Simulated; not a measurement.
Values are calculated unless marked as measured or tabulated.
Q: Spin polarisation of the 4f12 shell in the erbium ion Er+. Start: [Xe] 4f(up 6, down 6) 6s(up 0.5, down 0.5); electrons of 4f are moved from spin down to spin up, other shells keep equal spins. Level of theory: non-relativistic Kohn-Sham, PBE, spin-polarised, spherical densities, point nucleus (a radial shooting solver on a logarithmic mesh with Libxc functionals). Estimate the energy gained and the exchange splitting at a moment of 2 Bohr magnetons.

A: At moment 2 the spin-polarisation energy is -0.790 eV and the 4f exchange splitting 1.580 eV, that is 0.790 eV per Bohr magneton; E = -I m^2/4 would give I = 0.790 eV.

Two timed runs behind this took 0.36 s of wall time each, on one thread (processor not recorded).
